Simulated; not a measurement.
The gradient vanishes at this geometry of H11Si5 (point group Cs).

```xyz
16

Si    -1.2283    -0.3294     2.1315
Si    -0.0681    -0.0832     0.1353
Si    -0.0395     2.1749    -0.5005
Si    -1.1308    -1.3591    -1.5155
Si     2.1229    -0.8504     0.4409
H     -0.6033     0.3677     3.2905
H     -2.6710     0.0324     2.0482
H      0.6230     2.9901     0.5527
H      0.7021     2.3545    -1.7794
H     -1.4311     2.6676    -0.6837
H     -0.4355    -1.1864    -2.8196
H     -1.1092    -2.8005    -1.1494
H     -2.5456    -0.9257    -1.6705
H      2.7875    -0.0905     1.5339
H      2.1200    -2.2951     0.7958
H      2.9074    -0.6670    -0.8103
```
Charge 0, spin multiplicity 2.

Task: A frequency calculation with PBE0/def2-TZVP, unrestricted as run follows. What does it show?

Result: Minimum. Vibrational wavenumbers (cm⁻¹): 66, 76, 77, 84, 86, 87 (the lowest ones). At this point <S²> = 0.75.
